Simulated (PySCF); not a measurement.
Cartesian coordinates in Å; atom numbers follow the order of the lines, from 1:
```xyz
20

Sn    0.282   -0.026   -0.331
C     0.272   -0.040    1.846
C    -1.124    0.074    2.438
H     0.917    0.791    2.170
H     0.768   -0.972    2.162
H    -1.096    0.069    3.540
H    -1.624    1.008    2.132
H    -1.773   -0.760    2.125
Si    2.686   -0.044   -1.239
H     3.395   -1.304   -0.856
H     3.466    1.115   -0.702
H     2.668    0.050   -2.732
Si   -0.910    2.103   -1.149
H    -0.433    3.293   -0.375
H    -2.391    1.991   -0.970
H    -0.624    2.339   -2.598
Si   -0.965   -2.098   -1.207
H    -0.435   -3.335   -0.553
H    -0.786   -2.233   -2.686
H    -2.431   -2.008   -0.916
```

PySCF 2.14.0 with density-fitted response routines calculation with coordinates at the PBE0-D3(BJ)/def2-SVP level and GIAO B3LYP/pcSseg-1 (def2-TZVP on Sn) shieldings; scalar relativity only through the core potential, gas phase, single conformer, fast rotation and ring inversion assumed for equivalent nuclei.

δ = σ(ref) − σ, references computed at the same level: ¹³C (σref 179.24) and ¹H (σref 31.38) and ²⁹Si (σref 337.86) vs TMS.

| atoms | nucleus | count | δ (ppm) |
| --- | --- | --- | --- |
| Si9/Si13/Si17 | ²⁹Si | 3 | -104.2 |
| H4/H5 | ¹H | 2 | ? |
| C3 | ¹³C | 1 | ? |
| H6/H7/H8 | ¹H | 3 | 1.34 |
| H10/H11/H12/H14/H15/H16/H18/H19/H20 | ¹H | 9 | 3.57 |
| C2 | ¹³C | 1 | 10.7 |

Q: Complete the table.

A: 
- C3: 16.4 ppm, carbon bonded to C, 3 H
- H4/H5: 1.15 ppm, hydrogen on a carbon bonded to C, Sn

Sn is described by an effective core potential, so it has no shielding of its own here; spin–orbit effects on the atoms bonded to it, which can be large, are absent, and the values of these neighbours are rough. Shifts are as computed, not scaled to solution data. Of 1211 compounds with measured shifts, 218 miss one by over three times the rms of a fit or turn the order of signals round; such compounds aren't used in these exercises.

The B3LYP/pcSseg-1 Sn:def2-TZVP NMR shielding run behind this (20 atoms in its input) took 71 s on one thread of Intel Xeon at 2.7 GHz, with a peak memory of 1.4 GiB. The host was shared with other jobs.
